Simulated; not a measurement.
`C[N]1[CH2][SnH2]1` → `[CH2]` (triplet) + `[CH2]1[NH][SnH2]1` at 600 K and 1 bar (formal loss of a carbene).

Isolated molecules relaxed with PBE0-D4/def2-TZVP; ΔE leaves out vibrations. CBS: MP2 limit from def2 TZ/QZ plus the TZ coupled-cluster correction, frozen cores. This one scheme is used for every species. Triplets are unrestricted, without spin–orbit coupling. def2 core potentials past Kr. For Sn outer-core shells are correlated without core-valence functions, which leaves a few kJ/mol of doubt a bond.

```
            species  CCSD(T)/CBS energy (Eh)  H − E (kJ/mol)  S (J/(mol·K))
`C[N]1[CH2][SnH2]1`               -348.97279           273.7          445.8
  `[CH2]` (triplet)                -39.09499            66.5          220.8
`[CH2]1[NH][SnH2]1`               -309.71848           188.2          384.1
```

H − E and S are ideal-gas, rigid-rotor, harmonic terms from PBE0-D4/def2-TZVP, for one conformer and one mirror image of each species, with the whole ground term of open shells counted as degenerate. 1 Eh = 2625.50 kJ/mol, R = 8.31446 J/(mol·K).

**Question.** By hand: ΔE, ΔH, ΔS and ΔG.

**Answer.** ΔE = (-39.09499) + (-309.71848) − (-348.97279) = 0.15932 Eh = 418.3 kJ/mol. Δ(H − E) = 66.5 + 188.2 − 273.7 = -19.0, so ΔH = 399.3 kJ/mol. ΔS = 220.8 + 384.1 − 445.8 = 159.1 J/(mol·K). ΔG = 399.3 − 600 × (159.1)/1000 = 303.8 kJ/mol.

**Question.** By hand: the equilibrium constant, and the temperature at which ΔG would vanish if ΔH and ΔS stayed fixed.

**Answer.** log₁₀ K = −ΔG/(RT ln 10) = -26.4. ΔG = 0 at ΔH/ΔS = 2510 K, far beyond where these terms or the molecules hold.

The number of gas molecules changes by +1, which sets the sign of ΔS. A doubt of 5 kJ/mol in ΔE shifts log₁₀ K by 0.4 here. Other conformers and mirror images would add mixing entropy, several J/(mol·K) or more a flexible species. A triplet takes part, so the spin changes. These are equilibria of isolated gas molecules and say nothing of rates. Largest T1 diagnostic: 0.016 (customary marks: 0.02 for closed shells, 0.045 for open ones).

Wall-clock times of runs on species here (3 to 11 atoms): PBE0-D4/def2-TZVP relaxation (3 runs), 2.4 to 37 s each; PBE0-D4/def2-TZVP vibrational analysis (3 runs), 1.9 s to 1.9 min each. They ran on 2 to 4 threads of various AMD EPYC processors. The hosts were shared, so the times are rough. The program was a development build.
